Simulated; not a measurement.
All-electron atom: the protactinium ion Pa15+ in [Xe] 4f14 5d8. All-electron calculation, Dirac Kohn-Sham, exchange-only PBE, spin-unpolarised, spherical densities, finite nucleus; open shells fill j = l - 1/2 first; Fermi nuclear charge, rms radius 5.6995 fm. Program: a radial shooting solver on a logarithmic mesh with Libxc functionals.

Radial electron density D(r) = 4 pi r^2 rho(r):

```
   r/bohr * D(r) (the largest magnitude, 175, reaches the edge; | marks zero)
0.0007295 |   *
0.0008425 |    *
 0.000973 |      *
 0.001115 |       *
 0.001287 |        *
 0.001487 |          *
 0.001703 |            *
 0.001967 |               *
 0.002272 |                 *
 0.002624 |                    *
 0.003006 |                        *
 0.003472 |                           *
 0.004009 |                              *
 0.004593 |                                  *
 0.005305 |                                     *
 0.006127 |                                        *
 0.007019 |                                          *
 0.008106 |                                           *
 0.009362 |                                           *
  0.01073 |                                          *
  0.01239 |                                         *
  0.01431 |                                       *
  0.01639 |                                      *
  0.01893 |                                      *
  0.02186 |                                       *
  0.02504 |                                         *
  0.02892 |                                              *
   0.0334 |                                                  *
  0.03827 |                                                     *
   0.0442 |                                                      *
  0.05104 |                                                    *
  0.05895 |                                                *
  0.06753 |                                            *
  0.07799 |                                           *
  0.09007 |                                              *
   0.1032 |                                                  *
   0.1192 |                                                    *
   0.1376 |                                                 *
   0.1577 |                                           *
   0.1821 |                                   *
   0.2103 |                               *
    0.241 |                                 *
   0.2783 |                                    *
   0.3214 |                                    *
   0.3682 |                               *
   0.4252 |                      *
   0.4911 |               *
   0.5626 |            *
   0.6498 |          *
   0.7504 |         *
   0.8597 |       *
   0.9929 |    *
    1.147 |  *
    1.324 |*
    1.517 *
    1.752 *
    2.024 *
    2.318 *
    2.677 *
```

D(r) has 4 maxima, at r = 0.00899, 0.0428, 0.119, 0.297 bohr, and minima at 0.0183, 0.0755, 0.212 bohr, inside which lie 2.06, 10.92, 30.10 electrons.

Timing: the run behind this took 0.17 s on one thread (processor not recorded).
